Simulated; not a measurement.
Values are calculated unless marked as measured or tabulated.
These are the eigenvalues of the occupied orbitals of an atom or ion with whole-number occupations (eV). Level of theory: non-relativistic Kohn-Sham, LDA (Slater exchange, Perdew-Wang correlation), spin-unpolarised, spherical densities, point nucleus (a radial shooting solver on a logarithmic mesh with Libxc functionals).

| orbital | eigenvalue |
|---|---|
| 1s | -94022.58 |
| 2s | -21302.93 |
| 2p | -20881.64 |
| 3s | -9033.116 |

Which element is it, and in what charge state? The configuration may be excited.

Answer. Z = 86, radon, charge +74: Rn74+ in [Ne] 3s2. The list shows which subshells hold electrons but not how many an open one holds; the 1s level, -3455.3 hartree, gives Z - s = 83.1 by -(Z - s)^2/2, which with screening narrows Z to a few neighbours, and the depths of the outer levels then fix element, charge and occupations together.

Time and hardware: the run behind this needed 0.04 s (wall time) on one thread (processor not recorded).
